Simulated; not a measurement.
Species: Br. Configuration: [Ar] 3d10 4s2 4p5.

Method: scalar-relativistic Kohn-Sham, MS2 meta-GGA, spin-polarised, spherical densities, finite nucleus; open shells are filled with parallel spins first; meta-GGA in the generalised Kohn-Sham scheme; Fermi nuclear charge, rms radius 4.1629 fm; computed with a radial shooting solver on a logarithmic mesh with Libxc functionals.

Energy parts (eV):
part                       energy
total                  -70924.985
kinetic                 72460.270
electron-nucleus      -171020.643
Hartree                 30142.116
exchange-correlation    -2506.727

Orbitals (lengths in bohr, moments of r in powers of bohr; r(90%) holds 90 % of the orbital's charge):
| orbital | occ. | eigenvalue (eV) | <r^2> | <r^4> | <1/r> | r(90%) |
|---|---|---|---|---|---|---|
| 1s up | 1 | -13339.10 | 0.002458 | 0.00001559 | 35.68 | 0.0764 |
| 1s down | 1 | -13339.04 | 0.002458 | 0.00001559 | 35.68 | 0.0764 |
| 2s up | 1 | -1741.960 | 0.04219 | 0.003080 | 7.915 | 0.292 |
| 2s down | 1 | -1741.948 | 0.04218 | 0.003080 | 7.915 | 0.292 |
| 2p up | 3 | -1532.356 | 0.03349 | 0.002250 | 7.726 | 0.270 |
| 2p down | 3 | -1532.302 | 0.03349 | 0.002250 | 7.726 | 0.270 |
| 3s up | 1 | -242.6821 | 0.3469 | 0.1906 | 2.597 | 0.816 |
| 3s down | 1 | -242.6221 | 0.3469 | 0.1905 | 2.596 | 0.816 |
| 3p up | 3 | -175.8406 | 0.3712 | 0.2331 | 2.439 | 0.858 |
| 3p down | 3 | -175.7660 | 0.3711 | 0.2326 | 2.439 | 0.858 |
| 3d up | 5 | -66.8558 | 0.4333 | 0.4137 | 2.150 | 0.973 |
| 3d down | 5 | -66.7505 | 0.4318 | 0.4085 | 2.151 | 0.971 |
| 4s up | 1 | -21.2149 | 3.280 | 17.33 | 0.7774 | 2.52 |
| 4s down | 1 | -20.1082 | 3.279 | 17.48 | 0.7803 | 2.52 |
| 4p up | 3 | -8.5323 | 5.050 | 45.85 | 0.6315 | 3.19 |
| 4p down | 2 | -7.5474 | 5.238 | 50.71 | 0.6252 | 3.27 |

The highest occupied level is 4p down at -7.547 eV. The density falls to 0.001 e/bohr^3 at r = 4.12 bohr.

Cost: the calculation behind this took 0.18 s on one thread (processor not recorded).
